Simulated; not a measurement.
Isomers of CH4B2O. Gas-phase values, no solvent. One relaxed conformer stands for each flexible species; it need not be the lowest. Strings in code marks are SMILES.

Quantity: electronic energy of isomers of CH4B2O relative to `BCB=O`, in eV. The restricted reference of `B=BOC` and `B=BCO` is unstable towards unrestricted orbitals.

A: `CBB=O`
B: `B=BCO`
C: `B=BOC`
D: `OC1BB1`
E: `B1BOC1`

### Question
Order them by electronic energy of isomers of CH4B2O relative to `BCB=O` (lowest first) at the level frozen-core CCSD(T)/cc-pVTZ // B3LYP-D3(BJ)/def2-TZVP.

### Answer
A (0.136 eV), E (2.33 eV), D (3.92 eV), C (4.13 eV), B (5.51 eV)
